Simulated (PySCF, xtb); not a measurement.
C₂H₃AlBrCl, SMILES [CH](=C)[Al]([Cl])[Br]. One conformer was computed; it need not be the lowest.

Harmonic wavenumbers (cm⁻¹) from GFN2-xTB in xtb 6.7.1 at its own minimum, in rising order: 88, 93, 105, 187, 257, 357, 416, 585, 660, 928, 966, 1030, 1227, 1402, 1614, 2946, 3043, 3060.

Question: What does PySCF with PBE-D3(BJ)/def2-SVP give at its own minimum? (The exact figures need the calculation; the answer reports its results.)

Answer: 74, 89, 124, 186, 279, 342, 455, 564, 670, 959, 967, 1013, 1216, 1369, 1596, 3036, 3066, 3128. Paired by order, the mean absolute difference is 24 cm⁻¹ and the zero-point energies are 27.1 and 27.4 kcal/mol.
